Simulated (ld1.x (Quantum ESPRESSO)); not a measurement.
## What one change does to a pseudopotential (polonium, TM)

```
Element                 : Po
Generator               : ld1.x (Quantum ESPRESSO) 7.5
Type                    : norm-conserving Troullier–Martins (Kleinman–Bylander form)
Functional              : BLYP
Relativity              : scalar-relativistic
Frozen core             : [Xe] 4f14
Valence charge          : 16
Reference configuration : 5d10 6s2 6p2 (charge +2)
Partial waves           : 6s (bound): rc 1.65 bohr; 6p (bound): rc 2.30 bohr; 5d (bound): rc 1.45 bohr
Local potential         : the d channel
Core correction         : a·sin(br)/r model core inside 1.30 bohr
```

Change: all radii but the core radius scaled by about 0.84 (s 1.38, p 1.94, d 1.22 bohr).

Cutoffs: the cutoffs (Ry, on a coarse ladder) from which the occupation-weighted sum of valence levels, in a spherical-Bessel basis at the reference potential, stays within 10 and 1 mRy of its value at 400 Ry; they do not see the model core or the augmentation charge, which bear on the density cutoff. Errors are all-electron minus pseudo energies relative to the spin-unpolarised reference configuration.

Problem. What does the change do?

Solution. The potential gets harder (60 Ry and 100 Ry → 110 Ry and 200 Ry); both files keep a bound ghost (p, s); of the 7 tests that both files solve, the error grows in 6 and shrinks in 1 by more than 15 % and 0.3 meV (median size 5.7 → 18.5 meV). A smaller radius makes the pseudo-wave follow the all-electron one further in, where it bends more sharply, so more plane waves are needed.

```tsv
quantity	base	changed
cutoff, loose	60 Ry	110 Ry
cutoff, tight	100 Ry	200 Ry
loose cutoff by channel (10 mRy a level)	s 30 Ry, p 10 Ry, d 50 Ry	s 45 Ry, p 12 Ry, d 50 Ry
bound ghosts	s, p	s, p
error for 5d10 6s2 6p4, meV [ΔE -25.99 eV]	+2.0	-19
error for 5d10 6s2 6p3, meV [ΔE -16.91 eV]	+5.7	0.0
error for 5d10 6s2 6p1, meV [ΔE 25.50 eV]	-14	-18
error for 5d10 6s1 6p4, meV [ΔE -4.74 eV]	-4.7	-11
error for 5d10 6s2 6p4.3, meV [ΔE -27.33 eV]	-0.2	-27
error for 5d10 6s0 6p6, meV [ΔE -2.65 eV]	-32	-53
error for 5d10 6s1 6p5, meV [ΔE -14.49 eV]	-5.9	-19
```

 A true bound ghost makes a file unfit for plane-wave use even where its test errors are small: the radial tests pick states by their node count and pass the ghost by.

Cost: of two timed runs behind this, the shorter took 3.6 s of wall time and the longer 4.9 s, on one thread (processor not recorded).
